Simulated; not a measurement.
`C[O][InH][CH2]F` + H₂ → `C[O][InH][CH3]` + H–F at 700 K and 1 bar (hydrogenolysis of a C–F bond).

Program: an electronic-structure code. Geometries: PBE0-D4/def2-TZVP. ΔE: electronic, gas phase. CBS: MP2 limit from def2 TZ/QZ plus the TZ coupled-cluster correction, frozen cores. This one scheme is used for every species. def2 core potentials past Kr. For In outer-core shells are correlated without core-valence functions, which leaves a few kJ/mol of doubt a bond. One conformer a species, not always the lowest.

```
          species  CCSD(T)/CBS energy (Eh)  H − E (kJ/mol)  S (J/(mol·K))
`C[O][InH][CH2]F`               -444.45605           282.9          521.6
               H₂                 -1.17544            46.8          155.3
 `C[O][InH][CH3]`               -345.29152           295.5          488.2
              H–F               -100.39570            45.2          198.5
```

H − E and S are ideal-gas, rigid-rotor, harmonic terms from PBE0-D4/def2-TZVP, for one conformer and one mirror image of each species. For small species the MP2-based limit differs from directly extrapolated CCSD(T) by up to some mEh (0.8 for H₂); such offsets cancel only in part. 1 Eh = 2625.50 kJ/mol, R = 8.31446 J/(mol·K).

Problem. By hand: ΔE, ΔH, ΔS and ΔG.

Solution. ΔE = (-345.29152) + (-100.39570) − (-444.45605) − (-1.17544) = -0.05573 Eh = -146.3 kJ/mol. Δ(H − E) = 295.5 + 45.2 − 282.9 − 46.8 = 11.0, so ΔH = -135.3 kJ/mol. ΔS = 488.2 + 198.5 − 521.6 − 155.3 = 9.8 J/(mol·K). ΔG = -135.3 − 700 × (9.8)/1000 = -142.2 kJ/mol.

Problem. By hand: the equilibrium constant, and the temperature at which ΔG would vanish if ΔH and ΔS stayed fixed.

Solution. log₁₀ K = −ΔG/(RT ln 10) = 10.6. ΔH and −TΔS have one sign here, so there is no such temperature.

The number of gas molecules stays the same, so ΔS is small and ΔH decides. A doubt of 5 kJ/mol in ΔE shifts log₁₀ K by 0.4 here. Other conformers and mirror images would add mixing entropy, several J/(mol·K) or more a flexible species. Modes under 60 cm⁻¹, often nearly free rotors, make the harmonic entropy too high. These are equilibria of isolated gas molecules and say nothing of rates. Largest T1 diagnostic: 0.016 (customary marks: 0.02 for closed shells, 0.045 for open ones).

ΔS is within the doubt of such terms, so its sign, and with it that verdict, could turn.

Wall times of runs on species here (2 to 11 atoms): PBE0-D4/def2-TZVP relaxation (4 runs), 0.15 to 36 s each; PBE0-D4/def2-TZVP vibrational analysis (4 runs), 0.15 s to 2.3 min each. They ran on 2 to 4 threads of Arm Neoverse V2 or Intel Xeon Platinum 8581C (where recorded). Some hosts were shared, and the program was a development build.
